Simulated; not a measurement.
Reactions of `F[SiH](S)[O][GaH2]`.

Isolated molecules relaxed with PBE0-D4/def2-TZVP; ΔE leaves out vibrations. CCSD(T)/CBS adds triple-zeta CCSD(T) − MP2 to the extrapolated MP2 energy (def2 sets, frozen cores). This one scheme is used for every species, atoms too. For atomizations the MP2-based limit and the directly extrapolated one differ by several kJ/mol either way, and by 10 to 25 for some Ge, Se and Sn compounds, so smaller differences from it don't rank the levels. No spin–orbit coupling; open shells (•) take unrestricted orbitals. Spin–orbit coupling would lower the free atoms: a little for F, O, S, Si; clearly for Ga. Elements past krypton have def2 core potentials. For Ga, Ge, Te outer-core shells are correlated without core-valence functions, so the limit isn't a true one: a few kJ/mol of doubt a bond, and 10 to 20 or more in all where bonds break to atoms. Scalar relativity is left out up to krypton. One conformer a species, not always the lowest. Close contacts that the SMILES don't draw, and that count in the energies: Ga···S 2.65 Å in `F[SiH](S)[O][GaH2]`; Ga···F 2.23 Å in `FC(F)[O][GaH2]`; Ga···O 2.21 Å in `OB[NH][GaH2]`.

Question: Order these by ΔE at CCSD(T)/CBS, lowest first. (An estimate is asked.)
A. `F[SiH](S)[O][GaH2]` + `[OH][GeH3]` → `F[SiH](S)[O][GeH3]` + `[OH][GaH2]`
B. `F[SiH](S)[O][GaH2]` + `C=N` → `C=[N][GaH2]` + `O[SiH](F)S`
C. `F[SiH](S)[O][GaH2]` + `OC(F)F` → `FC(F)[O][GaH2]` + `O[SiH](F)S`
D. `F[SiH](S)[O][GaH2]` → `[OH][GaH2]` + `F[Si]S`
E. `F[SiH](S)[O][GaH2]` + `NBO` → `OB[NH][GaH2]` + `O[SiH](F)S`
F. `F[SiH](S)[O][GaH2]` + H₂O → `O[SiH](F)S` + `[OH][GaH2]`
G. `F[SiH](S)[O][GaH2]` → F• + Ga• + 4 H• + O• + S• + Si•
H. `F[SiH](S)[O][GaH2]` + `[GeH3][TeH]` → `[GaH2][Te][GeH3]` + `O[SiH](F)S`

Answer: H (-29.9 kJ/mol), A (+13.8 kJ/mol), C (+25.3 kJ/mol), F (+33.7 kJ/mol), E (+59.6 kJ/mol), B (+71.6 kJ/mol), D (+292.0 kJ/mol), G (+3033.7 kJ/mol).

Largest T1 diagnostic: 0.017, for `C=[N][GaH2]`.

Wall-clock times of runs on species here (3 to 10 atoms): PBE0-D4/def2-TZVP relaxation (15 runs), 0.8 to 85 s each; PBE0-D4/def2-TZVP vibrational analysis (15 runs), 0.8 s to 3.2 min each. They ran on 2 to 4 threads of various AMD EPYC, Arm Neoverse and Intel Xeon processors (where recorded). Some hosts were shared, so the times are rough. The program was a development build.
